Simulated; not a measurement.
Species: BeH₂, charge 0, multiplicity 3. 
Coordinates optimised at B3LYP-D3(BJ)/def2-TZVP:
```
Be
H 1 1.4435
H 2 1.0523 1 68.62
```
Charge 0, spin multiplicity 3.

Basis-set convergence of Hartree-Fock and CCSD(T) correlation energies (hartree) with the program. Cores are frozen in MP2, double hybrids, RPA and coupled cluster. Open shells: UHF or UKS. Spin-orbit coupling is left out. Non-relativistic.

```
basis        functions      E(HF)  E(corr, CCSD(T))
-----------  ---------  ---------  ----------------
def2-SVPD           28  -15.64019          -0.05196
def2-TZVPPD         56  -15.65827          -0.06039
def2-QZVPPD        102  -15.66099          -0.06337
```

Extrapolate the correlation energy of the two largest sets (X = 3 and 4) as X^-3.

E(corr) = (64·(-0.06337) - 27·(-0.06039))/37 = -0.0655 Eh, an estimate of the basis-set limit. The largest set recovers 96.7 % of it.
